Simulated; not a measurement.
The numbers below are computed, except where a source is named.
All-electron atom: neutral lawrencium in [Rn] 5f14 7s2 7p1 (the NIST ground configuration).

Level of theory: scalar-relativistic Kohn-Sham, r2SCAN, spin-polarised, spherical densities, finite nucleus; open shells are filled with parallel spins first (spin-orbit coupling, left out, can overturn this in heavy ions); meta-GGA in the generalised Kohn-Sham scheme; Fermi nuclear charge, rms radius 5.95 fm (estimated from 0.836 A^(1/3) + 0.57 fm) (a radial shooting solver on a logarithmic mesh with Libxc functionals).

Energy parts (hartree):
| part | energy |
|---|---|
| total | -37496.5733 |
| kinetic | 46615.1615 |
| electron-nucleus | -97239.9876 |
| Hartree | 13710.1953 |
| exchange-correlation | -581.9424 |

Orbitals (lengths in bohr, moments of r in powers of bohr; <r^-3> diverges for s and p1/2):
orbital,occ.,eigenvalue (hartree),<r>,<r^-3>,<1/r>
1s up,1,-5656.114,0.01142,-,153.0
1s down,1,-5656.114,0.01142,-,153.0
2s up,1,-1108.288,0.04789,-,36.17
2s down,1,-1108.288,0.04789,-,36.17
2p up,3,-877.7218,0.04633,78170,27.99
2p down,3,-877.7217,0.04633,78170,27.99
3s up,1,-290.2453,0.1240,-,13.15
3s down,1,-290.2453,0.1240,-,13.15
3p up,3,-227.6601,0.1311,19880,10.91
3p down,3,-227.6601,0.1311,19880,10.91
3d up,5,-182.5460,0.1202,1955,9.950
3d down,5,-182.5459,0.1202,1955,9.950
4s up,1,-79.00510,0.2657,-,5.761
4s down,1,-79.00501,0.2657,-,5.761
4p up,3,-58.61849,0.2913,5549,4.896
4p down,3,-58.61841,0.2913,5549,4.896
4d up,5,-41.33699,0.3010,508.6,4.405
4d down,5,-41.33690,0.3010,508.6,4.405
4f up,7,-24.22936,0.2898,117.8,4.059
4f down,7,-24.22927,0.2898,117.8,4.059
5s up,1,-18.58756,0.5373,-,2.668
5s down,1,-18.58724,0.5373,-,2.668
5p up,3,-12.03755,0.6115,1447,2.251
5p down,3,-12.03734,0.6115,1447,2.251
5d up,5,-6.02342,0.7026,113.0,1.900
5d down,5,-6.02322,0.7026,113.0,1.900
6s up,1,-2.75140,1.176,-,1.135
6s down,1,-2.75020,1.176,-,1.135
6p up,3,-1.22540,1.498,219.1,0.8637
6p down,3,-1.22517,1.499,218.7,0.8630
5f up,7,-0.54147,0.9867,14.81,1.350
5f down,7,-0.54090,0.9864,14.82,1.350
7s up,1,-0.24857,3.480,-,0.3594
7s down,1,-0.23521,3.315,-,0.3768
7p up,1,-0.08119,5.044,12.72,0.2430
7p down,0,-0.03809,4.520,17.98,0.2724

The highest occupied level is 7p up at -2.209 eV. Summed over all electrons, <r^2> = 102.3 bohr^2, which gives a Langevin (diamagnetic) susceptibility term of -81 x 10^-6 cm^3/mol. For comparison, the ionisation energy in NIST's Atomic Spectra Database is 4.96 eV (measured). In exact Kohn-Sham theory the highest level is minus the ionisation energy, but local and semilocal functionals leave it too shallow, through self-interaction and a potential that decays too fast; potentials with the right tail come closer. The spin density at the nucleus is -52.11 e/bohr^3 (1s -0.55, 2s 0.12, 3s 0.23, 4s 0.15, 5s 0.35, 6s 0.22, 7s -52.63). The electron density at the nucleus is 1.781e+07 e/bohr^3 (large components only). The density falls to 0.001 e/bohr^3 at r = 5.33 bohr.

Timing: the run behind this took 3.3 s (wall time) on one thread (processor not recorded).
